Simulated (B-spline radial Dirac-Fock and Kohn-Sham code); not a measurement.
**Scattering functions of Th⁴⁸⁺**

System: the Th⁴⁸⁺ ion, [Kr] 4d6.

Input file task.json (cfg lists n, l and occupation; rrms is the nuclear radius in fm):

```json
{"items": [{
  "Z": 90,
  "q": 48,
  "cfg": [[1, 0, 2], [2, 0, 2], [2, 1, 6], [3, 0, 2], [3, 1, 6], [3, 2, 10], [4, 0, 2], [4, 1, 6], [4, 2, 6]],
  "A": 232,
  "rrms": 5.7848,
  "do": ["scatter"],
  "s": [0.0, 0.05, 0.1, 0.15, 0.2, 0.25, 0.3, 0.35, 0.4, 0.45, 0.5, 0.6, 0.7, 0.8, 0.9, 1.0, 1.1, 1.2, 1.4, 1.6, 1.8, 2.0, 2.5, 3.0, 3.5, 4.0, 5.0, 6.0],
  "pz": [0, 0.1, 0.14, 0.18, 0.25, 0.34, 0.46, 0.63, 0.85, 1.2, 1.6, 2.1, 2.9, 4.0, 5.4, 7.3, 9.9, 13.0, 18.0, 25.0, 34.0],
  "hv_scatter": [2000, 8047.8, 10000, 17479.3, 30000, 50000, 100000, 1000000]
}]}
```

Command: `python xray_run.py task.json out`

Method: Dirac-Fock orbitals of the configuration average with a finite nucleus. Computed with a radial atomic solver. f₀ is the Fourier transform of the spherical electron density, S the Waller-Hartree incoherent function, and s = sin θ/λ.

```
s (Å⁻¹)      f₀       S
      0  42.000   0.000
   0.05  41.961   0.033
    0.1  41.846   0.133
   0.15  41.654   0.296
    0.2  41.388   0.523
   0.25  41.051   0.808
    0.3  40.644   1.148
   0.35  40.173   1.539
    0.4  39.640   1.976
   0.45  39.050   2.453
    0.5  38.409   2.965
    0.6  36.993   4.072
    0.7  35.435   5.254
    0.8  33.781   6.473
    0.9  32.075   7.699
      1  30.359   8.910
    1.1  28.668  10.090
    1.2  27.035  11.231
    1.4  24.027  13.386
    1.6  21.449  15.374
    1.8  19.320  17.203
      2  17.594  18.876
    2.5  14.485  22.389
      3  12.184  25.086
    3.5  10.168  27.252
      4   8.434  29.079
      5   6.106  31.999
      6   4.987  34.170
```

f₀ starts at the number of electrons, 42, and has fallen to half at s ≈ 1.64 Å⁻¹. The sum of ⟨r²⟩ over the electrons is 2.100 bohr².
